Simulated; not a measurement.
Reactions of C$_{2}$H$_{6}$AlN (`[NH2][Al]1[CH2][CH2]1`).

Gas-phase electronic energies from the program, PBE0-D4/def2-TZVP geometries. CBS: MP2 limit from def2 TZ/QZ plus the TZ coupled-cluster correction, frozen cores. This one scheme is used for every species, atoms too. DFT in def2-TZVPP. B3LYP here is the variant with VWN-RPA as its local correlation; programs differ in this. No spin–orbit coupling; open shells (•) take unrestricted orbitals. Spin–orbit coupling would lower the free atoms: a little for Al, C. def2 core potentials past Kr. Bonds to Br, I are less sure, by a few kJ/mol each and by 10 to 20 or more in all where they break to atoms, as the def2 sets lack core-valence functions. Scalar relativity is left out up to krypton. One conformer a species, not always the lowest.

```json
{"reaction": "`[NH2][Al]1[CH2][CH2]1` → Al• + 2 C• + 6 H• + N•", "B3LYP-D4 (kJ/mol)": "3565", "CCSD(T)/def2-SVP (kJ/mol)": "3351"}
{"reaction": "`[NH2][Al]1[CH2][CH2]1` + HCl → `[Cl][Al]1[CH2][CH2]1` + NH₃", "B3LYP-D4 (kJ/mol)": "-70", "CCSD(T)/def2-SVP (kJ/mol)": "-67"}
{"reaction": "`[NH2][Al]1[CH2][CH2]1` + CH₄ → `[CH3][Al]1[CH2][CH2]1` + NH₃", "B3LYP-D4 (kJ/mol)": "90", "CCSD(T)/def2-SVP (kJ/mol)": "98"}
{"reaction": "`[NH2][Al]1[CH2][CH2]1` → `[CH3][AlH][CH]=N`", "B3LYP-D4 (kJ/mol)": "27", "CCSD(T)/def2-SVP (kJ/mol)": "14"}
{"reaction": "`[NH2][Al]1[CH2][CH2]1` → `C[CH]1[NH][AlH]1`", "B3LYP-D4 (kJ/mol)": "67", "CCSD(T)/def2-SVP (kJ/mol)": "51"}
{"reaction": "`[NH2][Al]1[CH2][CH2]1` + `[AlH2][SiH3]` → `[SiH3][AlH][Al]1[CH2][CH2]1` + NH₃", "B3LYP-D4 (kJ/mol)": "44", "CCSD(T)/def2-SVP (kJ/mol)": "48"}
{"reaction": "`[NH2][Al]1[CH2][CH2]1` + H₂ → `[CH2]1[CH2][AlH]1` + NH₃", "B3LYP-D4 (kJ/mol)": "65", "CCSD(T)/def2-SVP (kJ/mol)": "62"}
{"reaction": "`[NH2][Al]1[CH2][CH2]1` + HI → `[I][Al]1[CH2][CH2]1` + NH₃", "B3LYP-D4 (kJ/mol)": "-62", "CCSD(T)/def2-SVP (kJ/mol)": "-58"}
{"reaction": "`[NH2][Al]1[CH2][CH2]1` → `CC#[N+][AlH3-]`", "B3LYP-D4 (kJ/mol)": "-11", "CCSD(T)/def2-SVP (kJ/mol)": "-49"}
{"reaction": "`[NH2][Al]1[CH2][CH2]1` + HBr → `[Br][Al]1[CH2][CH2]1` + NH₃", "B3LYP-D4 (kJ/mol)": "-70", "CCSD(T)/def2-SVP (kJ/mol)": "-65"}
```

Problem. Give the CCSD(T)/CBS values in the same order. (Estimate.)

Solution. Computed: 3563, -71, 88, 38, 71, 44, 66, -71, 3, -74 kJ/mol.

Largest T1 diagnostic: 0.018, for Al•.

Wall times of runs on species here (2 to 13 atoms): CCSD(T)/def2-SVP single point (17 runs), 0.1 to 6.5 s each on 2 to 4 threads; PBE0-D4/def2-TZVPP single point (17 runs), 0.05 to 4.9 s each on 2 to 4 threads; B3LYP-D4/def2-TZVPP single point (17 runs), 0.1 to 8 s each on 2 to 4 threads; PBE0-D4/def2-TZVP relaxation (17 runs), 0.15 to 63 s each on 2 to 4 threads; CCSD(T)/def2-TZVPP single point (17 runs), 0.1 s to 8 min each on 2 to 4 threads, plus one NVIDIA H100 GPU for one of the runs; PBE0-D4/def2-TZVP vibrational analysis (17 runs), 0.15 s to 3.7 min each on 2 to 4 threads. They ran on various AMD EPYC, Arm Neoverse and Intel Xeon processors (where recorded). Some hosts and some GPUs were shared, so the times are rough. The program was a development build.
